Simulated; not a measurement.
## Molecular dynamics of Cl4FHSi

Input file:

```yaml
crystal:
  periodic: [false, false, false]
  atoms:
    - { symbol: Si, position_ang: [-0.25717, 0.035043, -0.063297] }
    - { symbol: F, position_ang: [-0.067145, -0.662335, 1.618095] }
    - { symbol: Cl, position_ang: [1.747852, 0.488283, -0.025445] }
    - { symbol: Cl, position_ang: [-0.879622, 1.453473, -1.431587] }
    - { symbol: Cl, position_ang: [-0.72808, -1.756747, -0.91203] }
    - { symbol: Cl, position_ang: [-2.165378, 0.652765, 1.305796] }
    - { symbol: H, position_ang: [-1.120857, -0.210483, 1.935768] }
basis:
  gaussian: { orbitals: def2-SVP }
hamiltonian:
  xc: pbe0
md:
  timestep: 0.5
  n_steps: 200
  ensemble: nve
  temperature: 300.0
  initial_velocities: maxwell_boltzmann
  seed: 2536
```

Run as:

```bash
$ dft run input.yaml --threads 2 --pin off --max-ram 3072MiB --backend cpu --events-out ev --progress --plain --runs-dir out
```

It starts at the highest image of a converged band, a first-order saddle point between two minima.

Output, in part (one step line in 4, the closing report, with atoms numbered from 0):

```
md step     0: t =     0.00 fs  T =   300.0 K  F+E_penalty+E_count = -60663.07730461 eV  E_kin = 0.193890 eV  conserved = -60662.88341462 eV  (23 SCF iters)
md step     4: t =     2.00 fs  T =   285.6 K  F+E_penalty+E_count = -60663.06796958 eV  E_kin = 0.184590 eV  conserved = -60662.88337937 eV  (26 SCF iters)
md step     8: t =     4.00 fs  T =   253.2 K  F+E_penalty+E_count = -60663.04700028 eV  E_kin = 0.163668 eV  conserved = -60662.88333229 eV  (26 SCF iters)
md step    12: t =     6.00 fs  T =   220.0 K  F+E_penalty+E_count = -60663.02550974 eV  E_kin = 0.142201 eV  conserved = -60662.88330879 eV  (22 SCF iters)
md step    16: t =     8.00 fs  T =   195.8 K  F+E_penalty+E_count = -60663.00986084 eV  E_kin = 0.126560 eV  conserved = -60662.88330045 eV  (22 SCF iters)
md step    20: t =    10.00 fs  T =   184.7 K  F+E_penalty+E_count = -60663.00267970 eV  E_kin = 0.119393 eV  conserved = -60662.88328687 eV  (22 SCF iters)
md step    24: t =    12.00 fs  T =   191.3 K  F+E_penalty+E_count = -60663.00692750 eV  E_kin = 0.123650 eV  conserved = -60662.88327733 eV  (26 SCF iters)
md step    28: t =    14.00 fs  T =   218.0 K  F+E_penalty+E_count = -60663.02418509 eV  E_kin = 0.140876 eV  conserved = -60662.88330867 eV  (26 SCF iters)
md step    32: t =    16.00 fs  T =   253.0 K  F+E_penalty+E_count = -60663.04693249 eV  E_kin = 0.163543 eV  conserved = -60662.88338924 eV  (26 SCF iters)
md step    36: t =    18.00 fs  T =   273.9 K  F+E_penalty+E_count = -60663.06040877 eV  E_kin = 0.177045 eV  conserved = -60662.88336377 eV  (26 SCF iters)
md step    40: t =    20.00 fs  T =   293.1 K  F+E_penalty+E_count = -60663.07272374 eV  E_kin = 0.189439 eV  conserved = -60662.88328435 eV  (25 SCF iters)
md step    44: t =    22.00 fs  T =   327.8 K  F+E_penalty+E_count = -60663.09532175 eV  E_kin = 0.211884 eV  conserved = -60662.88343752 eV  (26 SCF iters)
md step    48: t =    24.00 fs  T =   340.6 K  F+E_penalty+E_count = -60663.10347140 eV  E_kin = 0.220108 eV  conserved = -60662.88336324 eV  (26 SCF iters)
md step    52: t =    26.00 fs  T =   354.5 K  F+E_penalty+E_count = -60663.11238428 eV  E_kin = 0.229137 eV  conserved = -60662.88324713 eV  (26 SCF iters)
md step    56: t =    28.00 fs  T =   403.2 K  F+E_penalty+E_count = -60663.14402128 eV  E_kin = 0.260578 eV  conserved = -60662.88344309 eV  (25 SCF iters)
md step    60: t =    30.00 fs  T =   428.6 K  F+E_penalty+E_count = -60663.16048046 eV  E_kin = 0.277031 eV  conserved = -60662.88344906 eV  (25 SCF iters)
md step    64: t =    32.00 fs  T =   445.4 K  F+E_penalty+E_count = -60663.17107916 eV  E_kin = 0.287855 eV  conserved = -60662.88322371 eV  (22 SCF iters)
md step    68: t =    34.00 fs  T =   500.0 K  F+E_penalty+E_count = -60663.20670759 eV  E_kin = 0.323138 eV  conserved = -60662.88356997 eV  (26 SCF iters)
md step    72: t =    36.00 fs  T =   515.2 K  F+E_penalty+E_count = -60663.21619797 eV  E_kin = 0.332953 eV  conserved = -60662.88324538 eV  (22 SCF iters)
md step    76: t =    38.00 fs  T =   567.7 K  F+E_penalty+E_count = -60663.25030688 eV  E_kin = 0.366921 eV  conserved = -60662.88338541 eV  (26 SCF iters)
md step    80: t =    40.00 fs  T =   618.2 K  F+E_penalty+E_count = -60663.28307863 eV  E_kin = 0.399537 eV  conserved = -60662.88354152 eV  (26 SCF iters)
md step    84: t =    42.00 fs  T =   653.5 K  F+E_penalty+E_count = -60663.30556598 eV  E_kin = 0.422330 eV  conserved = -60662.88323562 eV  (25 SCF iters)
md step    88: t =    44.00 fs  T =   722.2 K  F+E_penalty+E_count = -60663.35043070 eV  E_kin = 0.466769 eV  conserved = -60662.88366131 eV  (27 SCF iters)
md step    92: t =    46.00 fs  T =   742.5 K  F+E_penalty+E_count = -60663.36300007 eV  E_kin = 0.479847 eV  conserved = -60662.88315277 eV  (29 SCF iters)
md step    96: t =    48.00 fs  T =   824.7 K  F+E_penalty+E_count = -60663.41673665 eV  E_kin = 0.533011 eV  conserved = -60662.88372593 eV  (29 SCF iters)
md step   100: t =    50.00 fs  T =   853.7 K  F+E_penalty+E_count = -60663.43487736 eV  E_kin = 0.551774 eV  conserved = -60662.88310313 eV  (29 SCF iters)
md step   104: t =    52.00 fs  T =   935.0 K  F+E_penalty+E_count = -60663.48805342 eV  E_kin = 0.604277 eV  conserved = -60662.88377620 eV  (29 SCF iters)
md step   108: t =    54.00 fs  T =   964.6 K  F+E_penalty+E_count = -60663.50657615 eV  E_kin = 0.623394 eV  conserved = -60662.88318237 eV  (29 SCF iters)
md step   112: t =    56.00 fs  T =  1049.0 K  F+E_penalty+E_count = -60663.56157094 eV  E_kin = 0.677944 eV  conserved = -60662.88362724 eV  (28 SCF iters)
md step   116: t =    58.00 fs  T =  1098.0 K  F+E_penalty+E_count = -60663.59290864 eV  E_kin = 0.709640 eV  conserved = -60662.88326884 eV  (29 SCF iters)
md step   120: t =    60.00 fs  T =  1173.5 K  F+E_penalty+E_count = -60663.64219221 eV  E_kin = 0.758456 eV  conserved = -60662.88373584 eV  (29 SCF iters)
md step   124: t =    62.00 fs  T =  1207.7 K  F+E_penalty+E_count = -60663.66384160 eV  E_kin = 0.780546 eV  conserved = -60662.88329591 eV  (29 SCF iters)
md step   128: t =    64.00 fs  T =  1268.0 K  F+E_penalty+E_count = -60663.70307969 eV  E_kin = 0.819520 eV  conserved = -60662.88355954 eV  (30 SCF iters)
md step   132: t =    66.00 fs  T =  1303.0 K  F+E_penalty+E_count = -60663.72557013 eV  E_kin = 0.842159 eV  conserved = -60662.88341138 eV  (29 SCF iters)
md step   136: t =    68.00 fs  T =  1345.7 K  F+E_penalty+E_count = -60663.75339779 eV  E_kin = 0.869738 eV  conserved = -60662.88365955 eV  (29 SCF iters)
md step   140: t =    70.00 fs  T =  1362.7 K  F+E_penalty+E_count = -60663.76403434 eV  E_kin = 0.880693 eV  conserved = -60662.88334119 eV  (29 SCF iters)
md step   144: t =    72.00 fs  T =  1399.4 K  F+E_penalty+E_count = -60663.78789441 eV  E_kin = 0.904421 eV  conserved = -60662.88347326 eV  (29 SCF iters)
md step   148: t =    74.00 fs  T =  1432.1 K  F+E_penalty+E_count = -60663.80899772 eV  E_kin = 0.925536 eV  conserved = -60662.88346194 eV  (29 SCF iters)
md step   152: t =    76.00 fs  T =  1472.3 K  F+E_penalty+E_count = -60663.83513083 eV  E_kin = 0.951536 eV  conserved = -60662.88359435 eV  (29 SCF iters)
md step   156: t =    78.00 fs  T =  1500.3 K  F+E_penalty+E_count = -60663.85300947 eV  E_kin = 0.969624 eV  conserved = -60662.88338530 eV  (29 SCF iters)
md step   160: t =    80.00 fs  T =  1538.7 K  F+E_penalty+E_count = -60663.87791538 eV  E_kin = 0.994457 eV  conserved = -60662.88345866 eV  (29 SCF iters)
md step   164: t =    82.00 fs  T =  1572.1 K  F+E_penalty+E_count = -60663.89957145 eV  E_kin = 1.016033 eV  conserved = -60662.88353840 eV  (29 SCF iters)
md step   168: t =    84.00 fs  T =  1595.1 K  F+E_penalty+E_count = -60663.91450560 eV  E_kin = 1.030912 eV  conserved = -60662.88359338 eV  (30 SCF iters)
md step   172: t =    86.00 fs  T =  1598.9 K  F+E_penalty+E_count = -60663.91680505 eV  E_kin = 1.033365 eV  conserved = -60662.88343988 eV  (26 SCF iters)
md step   176: t =    88.00 fs  T =  1600.6 K  F+E_penalty+E_count = -60663.91790724 eV  E_kin = 1.034458 eV  conserved = -60662.88344928 eV  (29 SCF iters)
md step   180: t =    90.00 fs  T =  1599.5 K  F+E_penalty+E_count = -60663.91730989 eV  E_kin = 1.033747 eV  conserved = -60662.88356280 eV  (29 SCF iters)
md step   184: t =    92.00 fs  T =  1587.5 K  F+E_penalty+E_count = -60663.90952763 eV  E_kin = 1.025970 eV  conserved = -60662.88355754 eV  (29 SCF iters)
md step   188: t =    94.00 fs  T =  1566.8 K  F+E_penalty+E_count = -60663.89601599 eV  E_kin = 1.012593 eV  conserved = -60662.88342327 eV  (29 SCF iters)
md step   192: t =    96.00 fs  T =  1551.4 K  F+E_penalty+E_count = -60663.88606069 eV  E_kin = 1.002659 eV  conserved = -60662.88340201 eV  (30 SCF iters)
md step   196: t =    98.00 fs  T =  1546.4 K  F+E_penalty+E_count = -60663.88298507 eV  E_kin = 0.999432 eV  conserved = -60662.88355294 eV  (29 SCF iters)
md step   200: t =   100.00 fs  T =  1535.3 K  F+E_penalty+E_count = -60663.87578503 eV  E_kin = 0.992265 eV  conserved = -60662.88352014 eV  (26 SCF iters)
Total energy: -60663.87580666 eV, -2229.3563164428 hartree
Atom 0 at    -0.540862     0.309150    -0.448669 Å, force     1.332104    -0.097493     0.863594 eV/Å
Atom 1 at     0.428468    -1.346469     2.629227 Å, force     0.919210     0.478810     0.188567 eV/Å
Atom 2 at     1.441937     0.417633     0.215521 Å, force    -0.938769     0.408384    -0.599259 eV/Å
Atom 3 at    -0.984396     1.748614    -1.842033 Å, force     0.197661    -0.644699     0.116153 eV/Å
Atom 4 at    -0.752164    -1.684690    -0.806753 Å, force    -0.157676    -0.111989    -0.835357 eV/Å
Atom 5 at    -1.793438     0.550729     1.117086 Å, force    -0.398791     0.478937     0.436276 eV/Å
Atom 6 at    -0.347944    -1.794087     2.510252 Å, force    -0.953740    -0.511950    -0.169973 eV/Å
Dipole moment:    -0.341619    -0.109729    -0.160117 e Å
```

All steps were run. The conserved energy stayed within 0.071 meV per atom of its start (net change -0.015 meV per atom), so the integration is sound. The kinetic energy rose, since the run started high on the potential surface and went downhill. It ends in pieces (Cl4Si + FH), so much of that is their flight and rotation, not heat. A run of 0.1 ps of so small a system gives no equilibrium averages. The orbitals stay closed-shell, which can raise the energy where a bond breaks towards radicals; this wasn't checked here.

Between its relaxed ends the band would form Si1–Cl6, F2–H7 and break Si1–F2, Cl6–H7. These pairs go: Si1–Cl6 2.43 → 2.02 Å, F2–H7 1.19 → 0.90 Å, Si1–F2 1.83 → 3.63 Å, Cl6–H7 1.49 → 3.09 Å. In the last frame they stand as after the step (other bonds may differ from the relaxed reactants and products). It ends as Cl4Si + FH. Pairs count as bonded within 1.25 times the sum of covalent radii (0.12 Å more for H–H).

Last frame:

```xyz
7
Properties=species:S:1:pos:R:3
Si -0.541 0.309 -0.449
F 0.428 -1.347 2.629
Cl 1.442 0.418 0.215
Cl -0.984 1.749 -1.842
Cl -0.752 -1.685 -0.807
Cl -1.793 0.551 1.117
H -0.348 -1.794 2.510
```

Time of the run: 6.8 min on 2 threads of Intel(R) Xeon(R) 6975P-C (Granite Rapids), with other jobs on the host, peak memory 0.3 GiB.
